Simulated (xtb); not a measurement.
Here is a job for xtb.
```
$ xtb mol.xyz --gfn 0 --gbsa chcl3 --json

# file mol.xyz
2

I     -0.00000000    -0.00000000    -1.33192124
I      0.00000000     0.00000000     1.33192124
```

Q: Give the total energy at the level GFN0-xTB with GBSA(chcl3).

A: -7.0426 Eh (the run reports a solvation free energy of 0, which shouldn't be taken as iodine's real solvation in chloroform: dispersion and cavity terms remain even for a nonpolar molecule)

Q: Predict the HOMO-LUMO gap from GFN0-xTB with GBSA(chcl3).

A: 2.57 eV
